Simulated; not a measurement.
C$_{2}$H$_{5}$BO$_{2}$, SMILES `CBOC=O` at its PBE0-D4/def2-TZVP geometry, where that method's forces vanish. Total charge 0; spin multiplicity 1.

```csv
atom,x (Å),y (Å),z (Å)
C1,0.9695,-0.1151,-1.3925
B2,-0.0989,-0.3221,-0.2874
O3,-0.2241,0.6448,0.6923
C4,-0.9800,0.4720,1.8020
O5,-1.2338,-0.5730,2.3072
H6,1.6663,-0.9620,-1.3800
H7,1.5403,0.8094,-1.2951
H8,0.5026,-0.1471,-2.3829
H9,-0.8438,-1.2564,-0.2560
H10,-1.2981,1.4494,2.1925
```

(1) For each bond, give half the difference of the two atoms' forces along it (eV/Å; positive pushes the atoms apart) under PBE-D4, r2SCAN-D4, B3LYP-D4, ωB97M-V in def2-TZVPP. (Best estimate.)

Answers

(1) Computed: 
```csv
bond,length (Å),PBE-D4,r2SCAN-D4,B3LYP-D4,ωB97M-V
C1–B2,1.551,-0.16,-0.07,0.04,0.10
C1–H6,1.097,0.14,0.00,-0.04,-0.07
C1–H7,1.091,0.11,-0.01,-0.03,-0.06
C1–H8,1.095,0.14,0.00,-0.04,-0.07
B2–O3,1.382,0.16,0.11,0.04,0.07
B2–H9,1.195,0.02,-0.07,-0.15,-0.19
O3–C4,1.354,0.30,0.23,0.20,0.20
C4–O5,1.188,0.91,0.31,0.24,0.09
C4–H10,1.100,-0.19,-0.18,-0.23,-0.21
```

B3LYP here is the variant with VWN-RPA as its local correlation; programs differ in this.

Wall-clock times of runs on this molecule (10 atoms): PBE-D4/def2-TZVPP single point, 2.1 s; B3LYP-D4/def2-TZVPP single point, 3.6 s; wB97M-V/def2-TZVPP single point, 8.5 s; PBE0-D4/def2-TZVP vibrational analysis, 1.9 min. They ran on 2 threads of Intel Xeon Platinum 8488C. The hosts were shared, so the times are rough. The program was a development build.
